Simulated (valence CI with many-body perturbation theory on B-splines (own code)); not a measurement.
Values are calculated unless marked as measured or tabulated.
## Energy levels of Ts XXXV

Level of theory: configuration interaction combined with many-body perturbation theory (CI+MBPT): five valence electrons over a frozen Dirac-Fock core [Xe] 4f14 5d10, radial functions for each j: 7 s, 7 p, 7 d, 7 f, 4 g, 2 h, with the one-electron correlation potential Σ1, the two-electron term Σ2, the three-electron term Σ3, Breit, model QED; selected CI, second order for the rest, scaled by the run's own slope (own B-spline code, finite nucleus).

No measured spectrum was set against this ion. As an estimate, large intervals hold to a few tenths of a per cent, small ones and those within an open d or f shell to about a per cent. Among the levels kept, up to 890 cm⁻¹ of a level comes from second order outside the variational space, and about a tenth of that is noise between levels of different J, which matters for small intervals. The start configuration was taken from a lighter ion of the sequence.

Levels 1 to 45 of 214, with energies above the lowest level, (5f5/2^5) J=5/2. "Leading %" is the weight of the configuration and term that name the level; weights of strongly mixed levels are sums over their largest components and can fall short. In the jj column 3d3/2^4 stands for four electrons in 3d with j = 3/2.

```csv
No.,Configuration,Term,J,E (cm⁻¹),Leading %,Second component,g,Leading jj
1,5f⁵,⁴G°,5/2,0.0,35,21 % 5f⁵ ²F°,0.755,5f5/2^5 (96 %)
2,5f⁵,⁶H°,7/2,75420,40,37 % 5f⁵ ⁴G°,0.976,5f5/2^4 5f7/2 (96 %)
3,5f⁵,⁶H°,5/2,80879,31,15 % 5f⁵ ⁴D°,0.916,5f5/2^4 5f7/2 (94 %)
4,5f⁵,⁴F°,3/2,84488,37,31 % 5f⁵ ⁶F°,0.844,5f5/2^4 5f7/2 (97 %)
5,5f⁵,⁶F°,1/2,92551,37,35 % 5f⁵ ⁴D°,-0.069,5f5/2^4 5f7/2 (93 %)
6,5f⁵,²L°,15/2,98826,29,22 % 5f⁵ ²K°,0.991,5f5/2^4 5f7/2 (98 %)
7,5f⁵,⁶H°,9/2,99671,23,21 % 5f⁵ ²H°,1.007,5f5/2^4 5f7/2 (90 %)
8,5f⁵,⁴I°,11/2,105750,21,19 % 5f⁵ ²I°,1.002,5f5/2^4 5f7/2 (93 %)
9,5f⁴6s,⁶I,7/2,107940,45,38 % 5f⁴6s ⁴H,0.614,5f5/2^4 6s (91 %)
10,5f⁵,²K°,13/2,109220,22,21 % 5f⁵ ⁴L°,0.993,5f5/2^4 5f7/2 (93 %)
11,5f⁵,⁶F°,7/2,113510,18,17 % 5f⁵ ²G°,1.072,5f5/2^4 5f7/2 (84 %)
12,5f⁴6s,⁴H,9/2,122830,22,20 % 5f⁴6s ⁶I,0.944,5f5/2^4 6s (92 %)
13,5f⁵,²G°,9/2,124260,17,17 % 5f⁵ ⁴G°,1.079,5f5/2^4 5f7/2 (86 %)
14,5f⁵,²D°,5/2,130550,18,17 % 5f⁵ ⁴P°,1.248,5f5/2^4 5f7/2 (88 %)
15,5f⁴6s,⁴F,3/2,134800,43,17 % 5f⁴6s ⁶G,0.583,5f5/2^4 6s (96 %)
16,5f⁵,²H°,11/2,136760,23,22 % 5f⁵ ⁴G°,1.100,5f5/2^4 5f7/2 (86 %)
17,5f⁵,⁴P°,3/2,139590,27,19 % 5f⁵ ²P°,1.502,5f5/2^4 5f7/2 (94 %)
18,5f⁴6s,⁴F,5/2,140460,23,16 % 5f⁴6s ⁴D,1.139,5f5/2^4 6s (95 %)
19,5f⁵,⁶H°,9/2,166420,36,18 % 5f⁵ ⁴G°,1.033,5f5/2^3 5f7/2^2 (91 %)
20,5f⁵,⁶F°,5/2,169790,34,24 % 5f⁵ ²F°,0.916,5f5/2^3 5f7/2^2 (94 %)
21,5f⁵,⁴F°,3/2,175620,47,32 % 5f⁵ ⁶F°,0.760,5f5/2^3 5f7/2^2 (96 %)
22,5f⁵,⁶F°,7/2,176220,21,21 % 5f⁵ ²G°,1.056,5f5/2^3 5f7/2^2 (86 %)
23,5f⁵,⁴M°,15/2,176430,35,32 % 5f⁵ ⁴I°,1.060,5f5/2^3 5f7/2^2 (97 %)
24,5f⁵,⁶H°,11/2,176530,41,25 % 5f⁵ ⁴K°,1.046,5f5/2^3 5f7/2^2 (88 %)
25,5f⁵,²P°,1/2,177930,51,42 % 5f⁵ ⁶F°,0.212,5f5/2^3 5f7/2^2 (92 %)
26,5f⁵,⁴D°,7/2,180350,27,19 % 5f⁵ ²F°,1.265,5f5/2^4 5f7/2 (80 %)
27,5f⁵,⁴L°,13/2,180390,32,30 % 5f⁵ ⁶H°,1.053,5f5/2^3 5f7/2^2 (92 %)
28,5f⁵,⁴M°,17/2,184550,52,20 % 5f⁵ ⁴L°,1.020,5f5/2^3 5f7/2^2 (99 %)
29,5f⁴6s,⁴P,1/2,187140,46,26 % 5f⁴6s ⁶D,2.386,5f5/2^4 6s (93 %)
30,5f⁵,⁴F°,5/2,187270,16,16 % 5f⁵ ⁴P°,1.160,5f5/2^3 5f7/2^2 (86 %)
31,5f⁵,⁴G°,7/2,189820,37,15 % 5f⁵ ⁴H°,0.991,5f5/2^3 5f7/2^2 (91 %)
32,5f⁵,⁶F°,9/2,191390,30,22 % 5f⁵ ⁴I°,1.091,5f5/2^3 5f7/2^2 (85 %)
33,5f⁴6s,⁶I,11/2,192020,56,20 % 5f⁴6s ⁴H,1.044,5f5/2^3 5f7/2 6s (92 %)
34,5f⁴6s,⁶I,9/2,192090,54,11 % 5f⁴6s ²H,0.918,5f5/2^3 5f7/2 6s (88 %)
35,5f⁵,⁴P°,3/2,195570,36,22 % 5f⁵ ⁶P°,1.585,5f5/2^3 5f7/2^2 (94 %)
36,5f⁵,⁴L°,15/2,196530,48,22 % 5f⁵ ⁴K°,1.007,5f5/2^3 5f7/2^2 (96 %)
37,5f⁵,⁴H°,9/2,196700,34,23 % 5f⁵ ⁴G°,1.032,5f5/2^3 5f7/2^2 (94 %)
38,5f⁵,²N°,19/2,199450,37,29 % 5f⁵ ⁴M°,1.030,5f5/2^3 5f7/2^2 (96 %)
39,5f⁵,⁴I°,11/2,200220,24,24 % 5f⁵ ²H°,1.020,5f5/2^3 5f7/2^2 (94 %)
40,5f⁴6s,⁶F,1/2,200550,64,31 % 5f⁴6s ⁴D,-0.367,5f5/2^3 5f7/2 6s (97 %)
41,5f⁵,²N°,21/2,200750,46,34 % 5f⁵ ²O°,1.032,5f5/2^3 5f7/2^2 (98 %)
42,5f⁵,⁴K°,13/2,201360,34,24 % 5f⁵ ²K°,1.005,5f5/2^3 5f7/2^2 (96 %)
43,5f⁵,²M°,17/2,202460,52,28 % 5f⁵ ²L°,1.001,5f5/2^3 5f7/2^2 (98 %)
44,5f⁴6s,⁶I,7/2,202510,26,26 % 5f⁴6s ⁴G,0.920,5f5/2^3 5f7/2 6s (91 %)
45,5f⁵,²K°,13/2,203740,31,21 % 5f⁵ ⁴K°,1.020,5f5/2^3 5f7/2^2 (96 %)
```

Where two levels of one J and parity lie close, their mixing, g and order are uncertain.

The ionisation energy to 5f⁴ ³H4 of the next ion comes out as 1041.8 eV. All 214 levels together are meant to be complete up to 346520 cm⁻¹.

Time and hardware: the calculation behind this took 22 min on one thread of Intel Xeon at 2.3 GHz. The host was shared with other jobs, which can slow a run.
